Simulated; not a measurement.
The numbers below are computed, except where a source is named.
Species: Se III. Configuration: [Ar] 3d10 4s1 4p2 4f1 (not the ground configuration). Level of theory: Dirac Kohn-Sham, exchange-only LDA, spin-unpolarised, spherical densities, finite nucleus; open shells fill j = l - 1/2 first; Fermi nuclear charge, rms radius 4.14 fm (a radial shooting solver on a logarithmic mesh with Libxc functionals).

Normalised radial functions P(r) = r R(r) (large component), r in bohr:

r          4f7/2
0.004215  0.0000
0.005667  0.0000
0.007681  0.0000
0.01033   0.0000
0.014     0.0000
0.01882   0.0000
0.0255    0.0000
0.03429   0.0000
0.0461    0.0000
0.06247   0.0000
0.08399   0.0001
0.1138    0.0002
0.153     0.0004
0.2074    0.0010
0.2789    0.0022
0.3749    0.0047
0.5081    0.0098
0.6832    0.0195
0.9259    0.0387
1.245     0.0735
1.687     0.1352
2.268     0.2251
3.05      0.3336
4.133     0.4281
5.557     0.4396
7.531     0.3207
10.12     0.1469
13.72     0.0345
18.45     0.0037

4f7/2 (empty): eigenvalue -5.732 eV, 0 radial nodes, <r> = 5.62 bohr, 90 % of the charge inside 8.36 bohr.

Cost: the run behind this needed 0.09 s of wall time on one thread (processor not recorded).
